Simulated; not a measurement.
Values are calculated unless marked as measured or tabulated.
Species: Og11+. Configuration: [Rn] 5f13 6d8 (not the ground configuration).

Code: a radial shooting solver on a logarithmic mesh with Libxc functionals. Model: scalar-relativistic Kohn-Sham, LDA (Slater exchange, Perdew-Wang correlation), spin-polarised, spherical densities, finite nucleus; open shells are filled with parallel spins first (spin-orbit coupling, left out, can overturn this in heavy ions); Fermi nuclear charge, rms radius 6.14 fm (estimated from 0.836 A^(1/3) + 0.57 fm).

Energy parts (eV):
total: -1471985.53
kinetic: 2053258.59
electron-nucleus: -3999042.62
Hartree: 493494.89
exchange-correlation: -19696.38

Orbitals (lengths in bohr, moments of r in powers of bohr; <r^-3> diverges for s and p1/2; r(90%) holds 90 % of the orbital's charge):
| orbital | occ. | eigenvalue (eV) | <r^-3> | r(90%) | <r^4> | <1/r> |
|---|---|---|---|---|---|---|
| 1s up | 1 | -222702.9 | - | 0.0170 | 4.372e-08 | 217.0 |
| 1s down | 1 | -222702.9 | - | 0.0170 | 4.372e-08 | 217.0 |
| 2s up | 1 | -46765.84 | - | 0.0591 | 5.104e-06 | 51.14 |
| 2s down | 1 | -46765.66 | - | 0.0591 | 5.104e-06 | 51.14 |
| 2p up | 3 | -33706.76 | 150800 | 0.0640 | 7.053e-06 | 33.78 |
| 2p down | 3 | -33706.58 | 150800 | 0.0640 | 7.052e-06 | 33.78 |
| 3s up | 1 | -12838.26 | - | 0.145 | 0.0001848 | 17.88 |
| 3s down | 1 | -12837.84 | - | 0.145 | 0.0001848 | 17.88 |
| 3p up | 3 | -9381.369 | 40660 | 0.164 | 0.0003034 | 13.26 |
| 3p down | 3 | -9380.906 | 40660 | 0.164 | 0.0003034 | 13.26 |
| 3d up | 5 | -7515.813 | 3267 | 0.157 | 0.0002504 | 11.78 |
| 3d down | 5 | -7515.367 | 3267 | 0.157 | 0.0002504 | 11.78 |
| 4s up | 1 | -3903.321 | - | 0.298 | 0.003423 | 7.769 |
| 4s down | 1 | -3902.913 | - | 0.298 | 0.003423 | 7.769 |
| 4p up | 3 | -2787.213 | 12090 | 0.344 | 0.006027 | 6.066 |
| 4p down | 3 | -2786.841 | 12090 | 0.344 | 0.006026 | 6.066 |
| 4d up | 5 | -2079.826 | 923.0 | 0.363 | 0.007368 | 5.389 |
| 4d down | 5 | -2079.410 | 923.0 | 0.363 | 0.007365 | 5.389 |
| 4f up | 7 | -1453.360 | 216.6 | 0.353 | 0.006456 | 5.009 |
| 4f down | 7 | -1452.862 | 216.6 | 0.353 | 0.006452 | 5.010 |
| 5s up | 1 | -1204.417 | - | 0.570 | 0.04701 | 3.711 |
| 5s down | 1 | -1203.327 | - | 0.570 | 0.04699 | 3.712 |
| 5p up | 3 | -825.2722 | 3638 | 0.673 | 0.09067 | 2.950 |
| 5p down | 3 | -824.0356 | 3640 | 0.673 | 0.09062 | 2.951 |
| 5d up | 5 | -560.5925 | 251.4 | 0.763 | 0.1478 | 2.535 |
| 5d down | 5 | -559.3101 | 251.5 | 0.763 | 0.1477 | 2.535 |
| 5f up | 7 | -322.3700 | 47.15 | 0.891 | 0.2703 | 2.143 |
| 5f down | 6 | -321.0158 | 47.21 | 0.890 | 0.2695 | 2.144 |
| 6s up | 1 | -384.9049 | - | 1.10 | 0.6597 | 1.772 |
| 6s down | 1 | -383.4057 | - | 1.10 | 0.6579 | 1.774 |
| 6p up | 3 | -269.9124 | 917.4 | 1.35 | 1.477 | 1.385 |
| 6p down | 3 | -268.1651 | 919.9 | 1.35 | 1.477 | 1.386 |
| 6d up | 5 | -186.4288 | 53.39 | 1.65 | 3.252 | 1.114 |
| 6d down | 3 | -184.6536 | 53.30 | 1.66 | 3.279 | 1.113 |

The highest occupied level is 6d down at -184.65 eV. Summed over all electrons, <r^2> = 32.63 bohr^2, which gives a Langevin (diamagnetic) susceptibility term of -25.8 x 10^-6 cm^3/mol.

Timing: the run behind this took 0.4 s on one thread (processor not recorded).
